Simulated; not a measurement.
Born–Oppenheimer molecular dynamics of CH$_{6}$Al$_{2}$O (10 atoms, charge 0, multiplicity 1). It starts from a relaxed structure.

Level of theory: UKS PBE0-D4/STO-3G.

| Property | Result |
| --- | --- |
| ensemble | NVT, Langevin thermostat |
| time step | 0.5 fs |
| steps asked | 595 |
| set temperature | 2000 K |
| friction | 0.5 /fs |
| seed | 436429 |

First frame:

```xyz
10
Properties=species:S:1:pos:R:3
C -1.073 -0.250 -1.232
Al 0.272 -0.293 0.144
O 1.092 -1.781 0.279
Al 0.893 1.419 1.607
H -1.815 -1.048 -1.107
H -1.630 0.692 -1.261
H -0.641 -0.388 -2.230
H 0.697 -2.397 -0.424
H 0.240 1.619 2.951
H 1.965 2.426 1.273
```

(1) How far do the bonds stretch over the last three quarters of this one trajectory? (Pairs bonded in most of those frames.)

Answers

(1) 
```csv
bond,mean (Å),spread (Å),shortest,longest
C1–Al2,1.948,0.081,1.80,2.12
C1–H5,1.108,0.058,0.96,1.29
C1–H6,1.126,0.075,0.92,1.33
C1–H7,1.140,0.071,0.98,1.34
Al2–O3,1.726,0.060,1.62,1.90
Al2–Al4,2.369,0.070,2.25,2.52
O3–H8,1.022,0.057,0.90,1.18
Al4–H9,1.529,0.082,1.27,1.73
Al4–H10,1.541,0.079,1.35,1.73
```

Mean temperature of the second half: 1900 K. A run of 0.3 ps of so small a system gives no equilibrium averages. The friction is so strong that the motion is overdamped, so the time scale means little. Limits of this set-up: minimal basis.

Run time: 15 min on 1 CPU thread of a shared host.
